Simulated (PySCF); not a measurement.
From one molecule to another.

First species: C6H3F3.
Cartesian coordinates in Å at the GFN2-xTB level; atoms count from 1:
```
atom  x, y, z in Å
F1    -2.4360   -1.2043    0.0148
C2    -1.2380   -0.5987    0.0062
C3    -1.1791    0.7834   -0.0353
C4     0.0590    1.4004   -0.0455
C5     1.2115    0.6346   -0.0130
F6     2.4085    1.2399   -0.0227
C7     1.1321   -0.7537    0.0303
F8     2.2479   -1.4934    0.0638
C9    -0.0989   -1.3840    0.0394
H10   -2.0893    1.3599   -0.0583
H11    0.1458    2.4744   -0.0782
H12   -0.1623   -2.4592    0.0725
```

Second species: 1,3,5-hexatriyne, C6H2.
SMILES: `C#CC#CC#C`

Levels: PBE0/def2-SVPD for dipole moment, HOMO energy, LUMO energy, HOMO–LUMO gap, static isotropic polarisability and electronic spatial extent ⟨r²⟩ about the centre of nuclear charge; TDDFT PBE0/def2-SVPD for lowest singlet excitation; TDA PBE0/def2-SVPD for lowest triplet excitation (Tamm–Dancoff); GFN2-xTB for smallest rotational constant. Geometries: GFN2-xTB. Each species is one conformer at its optimised geometry, gas phase, non-relativistic unless stated. Electronic properties by PySCF.

```
                                                         property   column X    column Y
                                                    dipole moment     0.00 D      1.51 D
                                                      HOMO energy   -7.30 eV    -7.48 eV
                                                      LUMO energy   -1.78 eV    -1.04 eV
                                                    HOMO–LUMO gap    5.52 eV     6.44 eV
                                        lowest singlet excitation    3.78 eV     5.33 eV
                         lowest triplet excitation (Tamm–Dancoff)    2.98 eV     4.12 eV
                                  static isotropic polarisability    84.0 au     67.7 au
electronic spatial extent ⟨r²⟩ about the centre of nuclear charge  801 bohr²  1109 bohr²
                                     smallest rotational constant  1.340 GHz   0.905 GHz
```

(1) Which column belongs to which species?

(2) How does each property change from the first species to the second?

Answers

(1) Column X is the second species and column Y the first. The first has 12 atoms and 66 electrons, the second 8 and 38.

(2) dipole moment -1.51 D; HOMO energy +0.18 eV; LUMO energy -0.74 eV; HOMO–LUMO gap -0.92 eV; lowest singlet excitation -1.55 eV; lowest triplet excitation (Tamm–Dancoff) -1.14 eV; static isotropic polarisability +16.3 au; electronic spatial extent ⟨r²⟩ about the centre of nuclear charge -308 bohr²; smallest rotational constant +0.435 GHz.

On the first: The dipole matches unit charges of opposite sign 0.31 Å apart (1 e·Å = 4.8032 D).

On the second: The polarisability is 12.45 Å³ as a volume (1 au = 0.148185 Å³), or 2.21 au for each of the 38 electrons. The vertical singlet–triplet gap S1 − T1 is 0.80 eV (TDDFT singlet less Tamm–Dancoff triplet).

Timing: of two timed runs behind this (TDDFT PBE0/def2-SVPD; inputs of 8 to 12 atoms), the shorter needed 9.2 s of wall time and the longer 60 s, on one thread (processor not recorded).
